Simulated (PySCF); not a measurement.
# Spin states and ions at one geometry of ReO3(CN)

PySCF 2.14.0, RKS B3LYP, Re def2-SVP with ECP60, O def2-SVP, C def2-SVP, N def2-SVP; non-relativistic Hamiltonian with scalar-relativistic core potentials where named; density fitting; no spin-orbit coupling; singlets restricted, open shells unrestricted. The geometry is relaxed for charge 0, singlet, vacuum:

```xyz
6

Re    0.0000   -0.0954   -0.2385
O     1.4044    0.0788   -1.1862
O     0.0000    0.9990    1.0667
O    -1.4044    0.0788   -1.1862
C     0.0000   -2.0018    0.5383
N     0.0000   -3.0789    0.9797
```

Energies count from the relaxed state; an electron taken off or put on is at rest in vacuum. Charges and spins are Mulliken's.

```
                     state  energy (eV)  spin squared  charge on Re1 (e)  spin on Re1 (e)  dipole about the centre of mass (D)
 charge 0, singlet, vacuum         0.00          0.00               1.25             0.00                                 0.73
 charge 0, triplet, vacuum         3.76          2.03               1.14             0.41                                 2.33
charge -1, doublet, vacuum        -2.17          0.76               0.91             0.50                                 2.24
```

What does the state charge +1, doublet, vacuum give?

energy (eV) 12.75, spin squared 0.80, charge on Re1 (e) 1.43, spin on Re1 (e) -0.28, dipole about the centre of mass (D) 0.62.

With an electron taken off (doublet) the charges change, summed by element, by Re +0.18 e, O +0.63 e, C +0.04 e, N +0.15 e. The vertical ionisation energy is 12.75 eV, against −ε(HOMO) = 10.36 eV of the relaxed state. The level lies 2.4 eV too high, as is usual for semilocal functionals and global hybrids, which keep a self-interaction error.

With an electron put on (doublet) the charges change, summed by element, by Re -0.34 e, O -0.46 e, C -0.02 e, N -0.18 e. The vertical electron affinity is 2.17 eV, against −ε(LUMO) = 4.58 eV of the relaxed state. The basis has no diffuse functions, which an added electron needs. The added electron's level lies above zero.

Open shells may have lower solutions than those found.

Time and hardware: 5 timed runs behind this (inputs of 6 atoms) took 2.6 to 74 s of wall time each (median 4.5 s), on 2 threads of Intel Xeon 6975P-C (Granite Rapids). The hosts were shared with other jobs.
